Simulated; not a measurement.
PBE against PBE0 for GeI2. Each level is taken at its own relaxed geometries (where no basis is named, def2-TZVP with def2 ECPs; DFT functionals carry a dispersion term only where D3 is named).

The structure compared is the lowest at PBE0 among those that both levels reach and that pass the checks made (modes over 15 cm⁻¹, clear bonding, no singlet with degenerate open orbitals and, where defined, T1 under 0.022 for singlets or 0.03 for open shells and <S²> within 0.1 of the pure value). Its geometry at PBE:

```xyz
3

Ge    -0.0064     0.0040     1.0700
I      1.0286    -1.7431    -0.5225
I     -1.0222     1.7391    -0.5475
```
Charge 0, spin multiplicity 1.

```csv
quantity,PBE,r2SCAN,B3LYP (VWN5),PBE0
triplet above singlet (kcal/mol),45.9,42.5,-,(withheld)
mean I–Ge bond of the singlet (Å),2.581,2.558,2.588,(withheld)
highest mode of the singlet (cm⁻¹),224,233,223,(withheld)
harmonic zero-point energy of the singlet (kcal/mol),0.74,0.77,0.74,(withheld)
```

Estimate the withheld PBE0 values from the levels shown.


- triplet above singlet (kcal/mol), PBE0: 43.8
- mean I–Ge bond of the singlet (Å), PBE0: 2.554
- highest mode of the singlet (cm⁻¹), PBE0: 236
- harmonic zero-point energy of the singlet (kcal/mol), PBE0: 0.78

PBE − PBE0: triplet above singlet (kcal/mol) +2.1; mean I–Ge bond of the singlet (Å) +0.026; highest mode of the singlet (cm⁻¹) -12; harmonic zero-point energy of the singlet (kcal/mol) -0.04.

A dash: that level gave no like point that passes the checks.

Energy differences are electronic, without zero-point terms. Open shells are unrestricted. Singlets are unrestricted at PBE, r2SCAN, PBE0, B3LYP (VWN5). Only some starts were tried; other isomers or loose complexes may lie lower. Multiplicity 5 is left out (unconverged or unlike at the two levels, or too high above the lowest end found). Modes are matched by rank, not by symmetry. The multiplicity alone is fixed; the levels may sit in different spatial states. 

PBE0 is itself an approximate functional, so these are differences between two approximations. Differences are taken before rounding.
Like structures have the same bonds, angles within 12° and torsions within 30°; open shells and d-metal species must also agree within 0.045 Å and 12 % in the top mode, and such a diatomic may not be both longer by over 0.015 Å and stiffer by over 3 % at one level, to screen out the grossest mismatches of electronic state.
Spin–orbit coupling is left out, which matters for heavy atoms.
Bonds are judged by distance (1.2 times the sum of covalent radii, 1.32 for bridging hydrogen, 1.5 where pieces are held stiffly; atoms across a flat four-ring of two O, N, S or halogen bridges, and doubly bridged s-block atoms, are not joined).
